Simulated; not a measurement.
Exchange energies: the exact (Fock) value of the Kohn-Sham orbitals and density-functional approximations, as 100 (|E| - |E exact|)/|E exact|, negative where the magnitude is too small. Species: Kr [Kr]; Te4+ [Kr] 4d10 5s2; F2+ [He] 2s2 2p3; Rn [Rn]; Tc2+ [Kr] 4d5. Method: non-relativistic Kohn-Sham, LDA (Slater exchange, Perdew-Wang correlation), spin-polarised, spherical densities, point nucleus; computed with a radial shooting solver on a logarithmic mesh with Libxc functionals. Every spin shell is full or empty, so the densities are truly spherical. Functionals are evaluated on that one density, not self-consistently.

| functional | Kr | Te4+ | F2+ | Rn | Tc2+ |
|---|---|---|---|---|---|
| exact (hartree) | -93.6838 | -167.512 | -9.15470 | -387.267 | -123.965 |
| LDA | -5.50 | -4.79 | -10.23 | -3.71 | -5.18 |
| B88 | +0.09 | +0.03 | -0.16 | +0.03 | +0.03 |
| PBE | -0.39 | -0.41 | -0.84 | -0.37 | -0.44 |
| PBEsol | -2.50 | -2.23 | -4.38 | -1.78 | -2.40 |
| revPBE | -0.21 | -0.28 | -0.05 | -0.30 | -0.28 |
| SOGGA | -2.51 | -2.24 | -4.47 | -1.79 | -2.42 |
| B86b | +0.09 | 0.00 | -0.10 | -0.04 | 0.00 |
| G96 | +0.35 | +0.36 | -0.08 | +0.43 | +0.33 |
| EV93 | -0.01 | -0.29 | +2.61 | -0.58 | -0.19 |
| APBE | +0.45 | +0.31 | +0.49 | +0.20 | +0.34 |
| SCAN | +0.27 | +0.16 | +0.06 | +0.02 | +0.20 |
| MS2 | -0.41 | -0.59 | +0.27 | -0.70 | -0.53 |
| Tao-Mo | -0.65 | -0.81 | +0.15 | -0.87 | -0.77 |
| TASK | -2.40 | -2.21 | -2.58 | -1.79 | -2.31 |

Time and hardware: 5 timed runs behind this took 0.14 to 0.41 s of wall time each (median 0.27 s), on one thread (processor not recorded).
